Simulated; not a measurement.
The same group exchange along the group B, Al, Ga, In.

Gas-phase electronic energies from the program, PBE0-D4/def2-TZVP geometries. CCSD(T)/CBS adds triple-zeta CCSD(T) − MP2 to the extrapolated MP2 energy (def2 sets, frozen cores). This one scheme is used for every species. DFT in def2-TZVPP. def2 core potentials past Kr. For Ga, In, Se outer-core shells are correlated without core-valence functions, which leaves a few kJ/mol of doubt a bond. Scalar relativity is left out up to krypton. Each species was taken in one conformer, which may not be the lowest.

| reaction | r2SCAN-D4 (kJ/mol) | CCSD/CBS(def2) (kJ/mol) | B2PLYP (kJ/mol) | CCSD(T)/CBS(def2) (kJ/mol) |
| --- | --- | --- | --- | --- |
| `FB(F)[SeH]` + ethylene → `C=CB(F)F` + H₂Se | 30 | 28 | 28 | 29 |
| `[F][Al]([F])[SeH]` + ethylene → `C=[CH][Al]([F])[F]` + H₂Se | 104 | 106 | 101 | 105 |
| `[F][Ga]([F])[SeH]` + ethylene → `C=[CH][Ga]([F])[F]` + H₂Se | 95 | 91 | 93 | 90 |
| `[F][In]([F])[SeH]` + ethylene → `C=[CH][In]([F])[F]` + H₂Se | 113 | 112 | 111 | 111 |

Largest T1 diagnostic: 0.016, for `C=[CH][In]([F])[F]`.

Wall-clock times of runs on species here (3 to 8 atoms): PBE0-D4/def2-TZVPP single point (10 runs), 0.5 to 4.2 s each; PBE0-D4/def2-TZVP vibrational analysis (10 runs), 4.5 s to 2.5 min each. They ran on 2 to 4 threads of AMD EPYC 7R13 or Intel Xeon 6975P-C (where recorded). Some hosts were shared, and the program was a development build.
